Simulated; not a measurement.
Dispersion coefficients C6 (hartree bohr^6) between ground-configuration atoms and ions, from the Casimir-Polder integral (3/pi) of alpha_A(iw) alpha_B(iw). Method: scalar-relativistic Kohn-Sham, PBE, spin-polarised, spherical densities, finite nucleus; open shells are filled with parallel spins first (spin-orbit coupling, left out, can overturn this in heavy ions); Fermi nuclear charge, rms radius of each element as measured or else 0.836 A^(1/3) + 0.57 fm; computed with a radial shooting solver on a logarithmic mesh with Libxc functionals. Response by self-consistent Sternheimer equations with the Hartree and adiabatic LDA kernel, the relativistic mass of each level held fixed and spin-orbit coupling left out. For heavy and open-shell atoms this level of theory can miss by tens of per cent.

C6,No,Li,Te2+,Bh,Pa+,Pd,Bk+,Es
No,1471,,,,,,,
Li,1157,1076,,,,,,
Te2+,331.2,207.1,98.91,,,,,
Bh,958.5,666.2,252.4,681.5,,,,
Pa+,1294,974.2,307.2,868.8,1150,,,
Pd,550.3,382.8,146.6,392.6,498.8,227.1,,
Bk+,843.5,621.5,208.5,577.1,753.6,332.9,498.3,
Es,1605,1273,357.1,1039,1408,596.4,916.6,1750

Static polarisabilities (bohr^3): No ([Rn] 5f14 7s2) 109.2, Li ([He] 2s1) 137.7, Te2+ ([Kr] 4d10 5s2 5p2) 14.75, Bh ([Rn] 5f14 6d5 7s2) 53.25, Pa+ ([Rn] 5f2 7s2) 85.81, Pd ([Kr] 4d10) 31.46, Bk+ ([Rn] 5f9 7s1) 54.43, Es ([Rn] 5f11 7s2) 122.1. The combination rule 2 Ca Cb / ((alpha_b/alpha_a) Ca + (alpha_a/alpha_b) Cb) gives 394.2 for Pd-Li, against 382.8 from the integral.

Timing: 8 timed runs behind this needed 0.33 to 13 s of wall time each (median 5.5 s), on one thread (processor not recorded).
